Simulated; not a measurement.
Rn LXXXI, 6 electrons, occupied as [He] 2s2 2p2. Calculated with a radial shooting solver on a logarithmic mesh with Libxc functionals: scalar-relativistic Kohn-Sham, PBEsol, spin-polarised, spherical densities, finite nucleus; open shells are filled with parallel spins first (spin-orbit coupling, left out, can overturn this in heavy ions); Fermi nuclear charge, rms radius 5.6915 fm.

Unscreened Slater integrals over Kohn-Sham orbitals (hartree). They are taken over the spin-up orbitals. Empty in this configuration: 3s.

integral     value
F0(2p,2p)   16.349
F2(2p,2p)   7.7322
F0(2p,2s)   15.358
G1(2p,2s)   8.8316
F0(2p,1s)   22.280
G1(2p,1s)   4.3587
F0(2p,3s)   8.0550
G1(2p,3s)  0.87660
F0(2s,2s)   14.756
F0(2s,1s)   21.036
G0(2s,1s)   2.2774
F0(2s,3s)   7.9287
G0(2s,3s)  0.71419
F0(1s,1s)   63.715
F0(1s,3s)   9.4606
G0(1s,3s)  0.55464
F0(3s,3s)   6.1821

Derived for the open shells (J is the average intra-shell exchange parameter used in DFT+U). 2p: J = F2/5 = 1.546 hartree.

Cost: the calculation behind this took 0.07 s of wall time on one thread (processor not recorded).
